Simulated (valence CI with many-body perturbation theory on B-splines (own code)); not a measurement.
# Energy levels of U9+

Calculated by configuration interaction combined with many-body perturbation theory (CI+MBPT): five valence electrons over a frozen Dirac-Fock core [Xe] 4f14 5d10, a basis of 7 s, 7 p, 7 d, 7 f, 4 g, 2 h functions for each j, with the one-electron correlation potential Σ1, the two-electron term Σ2, the three-electron term Σ3, Breit, model QED; selected CI, second order for the rest, scaled by the run's own slope (own B-spline code, finite nucleus).

No measured levels were compared; by estimate levels hold to about 250 cm⁻¹ or 0.2 % of their energy and the worst to 1 %, as in measured heavy ions of charge 2 to 7; those with d or f electrons hold less well. Core correlation moves these levels by up to 24000 cm⁻¹, and in measured spectra 5 to 20 % of such shifts remained as error; rates that hang on mixing are uncertain with them. Among the levels kept, up to 890 cm⁻¹ of a level comes from second order outside the variational space, and about a tenth of that is noise between levels of different J, which matters for small intervals.

Levels 1 to 45 of 50, with energies above the lowest level, (6s^2 6p1/2^2 6p3/2) J=3/2. "Leading %" is the weight of the configuration and term that name the level; weights of strongly mixed levels are sums over their largest components and can fall short, so below about 35 % the name and the second component can differ from the true leading terms, or belong to a minority configuration. In the jj column 3d3/2^4 stands for four electrons in 3d with j = 3/2.

```csv
No.,Configuration,Term,J,E (eV),Leading %,Second component,Leading jj
1,6s²6p³,²P°,3/2,0.000,43,30 % 6s²6p³ ⁴S°,6s^2 6p1/2^2 6p3/2 (97 %)
2,5f6s²6p²,⁴G°,5/2,7.355,34,33 % 5f6s²6p² ²F°,5f5/2 6s^2 6p1/2^2 (95 %)
3,5f6s²6p²,²F°,7/2,8.932,29,19 % 5f6s²6p² ⁴D°,5f7/2 6s^2 6p1/2^2 (96 %)
4,6s²6p³,⁴S°,3/2,11.335,51,44 % 6s²6p³ ²D°,6s^2 6p1/2 6p3/2^2 (95 %)
5,6s²6p³,²D°,5/2,12.559,91,,6s^2 6p1/2 6p3/2^2 (91 %)
6,6s²6p³,²P°,1/2,14.272,94,,6s^2 6p1/2 6p3/2^2 (94 %)
7,5f6s²6p²,²G°,7/2,18.405,51,43 % 5f6s²6p² ⁴G°,5f5/2 6s^2 6p1/2 6p3/2 (95 %)
8,5f6s²6p²,⁴G°,5/2,18.667,43,28 % 5f6s²6p² ²D°,5f5/2 6s^2 6p1/2 6p3/2 (94 %)
9,5f6s²6p²,⁴F°,3/2,19.224,64,18 % 5f6s²6p² ⁴D°,5f5/2 6s^2 6p1/2 6p3/2 (97 %)
10,5f6s²6p²,⁴G°,9/2,19.574,51,28 % 5f6s²6p² ²H°,5f5/2 6s^2 6p1/2 6p3/2 (66 %)
11,5f6s²6p²,⁴D°,7/2,19.650,48,20 % 5f6s²6p² ²G°,5f7/2 6s^2 6p1/2 6p3/2 (65 %)
12,5f6s²6p²,⁴F°,9/2,20.052,49,30 % 5f6s²6p² ²G°,5f7/2 6s^2 6p1/2 6p3/2 (88 %)
13,5f6s²6p²,²D°,5/2,20.224,32,28 % 5f6s²6p² ²F°,5f7/2 6s^2 6p1/2 6p3/2 (72 %)
14,5f6s²6p²,⁴D°,5/2,20.400,39,34 % 5f6s²6p² ²F°,5f5/2 6s^2 6p1/2 6p3/2 (71 %)
15,5f6s²6p²,²D°,3/2,20.626,40,31 % 5f6s²6p² ⁴D°,5f5/2 6s^2 6p1/2 6p3/2 (89 %)
16,5f6s²6p²,²F°,7/2,20.847,42,33 % 5f6s²6p² ⁴F°,5f7/2 6s^2 6p1/2 6p3/2 (75 %)
17,5f6s²6p²,²H°,11/2,21.078,54,43 % 5f6s²6p² ⁴G°,5f7/2 6s^2 6p1/2 6p3/2 (95 %)
18,5f6s²6p²,²F°,7/2,21.282,53,32 % 5f6s²6p² ²G°,5f7/2 6s^2 6p1/2 6p3/2 (50 %)
19,5f6s²6p²,⁴D°,1/2,21.283,48,47 % 5f6s²6p² ²P°,5f5/2 6s^2 6p1/2 6p3/2 (91 %)
20,5f6s²6p²,²G°,9/2,21.497,58,28 % 5f6s²6p² ²H°,5f7/2 6s^2 6p1/2 6p3/2 (75 %)
21,5f6s²6p²,²D°,3/2,22.334,48,37 % 5f6s²6p² ²P°,5f7/2 6s^2 6p1/2 6p3/2 (89 %)
22,5f6s²6p²,²F°,5/2,22.400,50,27 % 5f6s²6p² ²D°,5f7/2 6s^2 6p1/2 6p3/2 (93 %)
23,6s²6p³,²P°,3/2,26.283,49,28 % 6s²6p³ ²D°,6s^2 6p3/2^3 (90 %)
24,5f²6s²6p,⁴I°,9/2,26.795,61,27 % 5f²6s²6p ²H°,5f5/2^2 6s^2 6p1/2 (93 %)
25,5f²6s²6p,⁴G°,5/2,27.934,67,21 % 5f²6s²6p ²F°,5f5/2^2 6s^2 6p1/2 (79 %)
26,5f²6s²6p,⁴I°,11/2,28.237,54,18 % 5f²6s²6p ⁴H°,5f5/2 5f7/2 6s^2 6p1/2 (97 %)
27,5f²6s²6p,⁴H°,7/2,28.326,36,28 % 5f²6s²6p ²G°,5f5/2^2 6s^2 6p1/2 (52 %)
28,5f²6s²6p,²G°,9/2,28.404,28,23 % 5f²6s²6p ⁴H°,5f5/2 5f7/2 6s^2 6p1/2 (95 %)
29,5f²6s²6p,²D°,3/2,28.613,40,39 % 5f²6s²6p ⁴F°,5f5/2^2 6s^2 6p1/2 (65 %)
30,5f²6s²6p,⁴G°,7/2,28.693,36,14 % 5f²6s²6p ⁴F°,5f5/2 5f7/2 6s^2 6p1/2 (58 %)
31,5f²6s²6p,⁴F°,5/2,28.990,30,29 % 5f²6s²6p ²D°,5f5/2 5f7/2 6s^2 6p1/2 (86 %)
32,5f²6s²6p,⁴G°,11/2,29.425,54,26 % 5f²6s²6p ²H°,5f7/2^2 6s^2 6p1/2 (75 %)
33,5f²6s²6p,²I°,13/2,29.489,35,27 % 5f²6s²6p ⁴H°,5f5/2 5f7/2 6s^2 6p1/2 (51 %)
34,5f²6s²6p,⁴G°,9/2,29.489,28,22 % 5f²6s²6p ²G°,5f5/2 5f7/2 6s^2 6p1/2 (92 %)
35,6s²6p²6d,⁴F,3/2,29.616,35,25 % 6s²6p²6d ²D,6s^2 6p1/2^2 6d3/2 (92 %)
36,5f²6s²6p,⁴D°,7/2,29.900,40,28 % 5f²6s²6p ²F°,5f5/2 5f7/2 6s^2 6p1/2 (79 %)
37,5f²6s²6p,⁴D°,3/2,30.181,29,21 % 5f²6s²6p ²P°,5f5/2 5f7/2 6s^2 6p1/2 (71 %)
38,5f²6s²6p,²F°,7/2,30.319,36,26 % 5f²6s²6p ²G°,5f7/2^2 6s^2 6p1/2 (84 %)
39,5f²6s²6p,⁴P°,1/2,30.321,45,40 % 5f²6s²6p ²S°,5f5/2 5f7/2 6s^2 6p1/2 (50 %)
40,5f²6s²6p,⁴D°,1/2,30.371,78,10 % 5f²6s²6p ²P°,5f5/2 5f7/2 6s^2 6p1/2 (47 %)
41,5f²6s²6p,²H°,9/2,30.654,36,18 % 5f²6s²6p ⁴G°,5f7/2^2 6s^2 6p1/2 (94 %)
42,5f²6s²6p,²F°,5/2,30.707,34,19 % 5f²6s²6p ²D°,5f5/2 5f7/2 6s^2 6p1/2 (80 %)
43,5f²6s²6p,²K°,13/2,31.168,53,28 % 5f²6s²6p ²I°,5f7/2^2 6s^2 6p1/2 (50 %)
44,6s6p⁴,⁴P,5/2,31.186,45,14 % 6s6p⁴ ²D,6s 6p1/2^2 6p3/2^2 (58 %)
45,5f²6s²6p,²H°,11/2,31.191,45,43 % 5f²6s²6p ²I°,5f5/2 5f7/2 6s^2 6p1/2 (67 %)
```

Where two levels of one J and parity lie close, their mixing, g and order are uncertain.

The ionisation energy to 6s²6p² ³P0 of the next ion comes out as 130.98 eV (NIST: 128.9 ± 2.2 eV (theoretical)). All 50 levels together are meant to be complete up to 32.570 eV.

Timing: the run behind this took 13 min of wall time on one thread of Intel Xeon at 2.3 GHz. The host was shared with other jobs, which can slow a run.
